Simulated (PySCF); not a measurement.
All values below come from B3LYP-D3(BJ)/def2-TZVP // B3LYP-D3(BJ)/def2-SVP in PySCF. Isolated molecules, 0 K electronic values unless said otherwise. One relaxed conformer stands for a flexible species; it need not be the lowest. B3LYP has the VWN-RPA correlation part, as in Gaussian. Excitations are Tamm–Dancoff values on a coarser integration grid. The basis has no diffuse functions, so Rydberg states are missing or too high.

Reference species: [Al(H)3(NH3)] (neutral, multiplicity 1).

S1–T1 gap (TDA): 0.17 eV
T1 excitation (TDA): 5.45 eV
HOMO–LUMO gap: 6.51 eV

After one change: the S1–T1 gap (TDA) rises by 0.17 eV; the T1 excitation (TDA) increases by 0.35 eV; the HOMO–LUMO gap increases by 0.59 eV.

Q: What was changed between the two runs? The new species is one of these.
(A) [Al(H)3(CH3OH)]
(B) [Al(H)3(O(CH3)2)]
(C) [Al(H)3(H2O)]
(D) [Al(H)3(pyridine)]

A: B, [Al(H)3(O(CH3)2)]
